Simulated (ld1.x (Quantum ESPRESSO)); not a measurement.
**Pseudopotential generation for Ho (Z = 67): TM, PBE, scalar-relativistic.**

holmium, norm-conserving Troullier–Martins (Kleinman–Bylander form), made with ld1.x (Quantum ESPRESSO) 7.5 (PBE, scalar-relativistic). Core [Xe], reference 4f11 5d0 6s2 6p0. Waves: 6p (bound, empty): rc 4.20 bohr; 5d (bound, empty): rc 2.90 bohr; 4f (bound): rc 1.05 bohr; 6s (bound): rc 3.10 bohr. Local part: the s channel. Core correction: a·sin(br)/r model core inside 0.95 bohr.

All-electron outer shells of the reference configuration (PBE, scalar-relativistic, ld1.x):

```csv
shell,level (eV),outermost node (bohr),outermost maximum (bohr)
5s,-50.38,0.61,1.14
5p,-25.87,0.66,1.29
6s,-3.79,1.55,3.43
4f,-3.14,–,0.53
6p,-1.15,1.90,4.75
5d,-1.04,0.75,2.11
```

(1) Does the generator finish with these settings?

Results:

(1) No. ld1.x (Quantum ESPRESSO) 7.5 stopped with "run_pseudo: Errors in PS-KS equation": the pseudo-atom solver did not find the valence states with the expected number of nodes, which is the usual sign of a ghost state. Before that it printed "Warning: n=4, l=3 expected 0 nodes, found 1".

The calculation behind this lasted 0.42 s of wall time on one thread (processor not recorded).
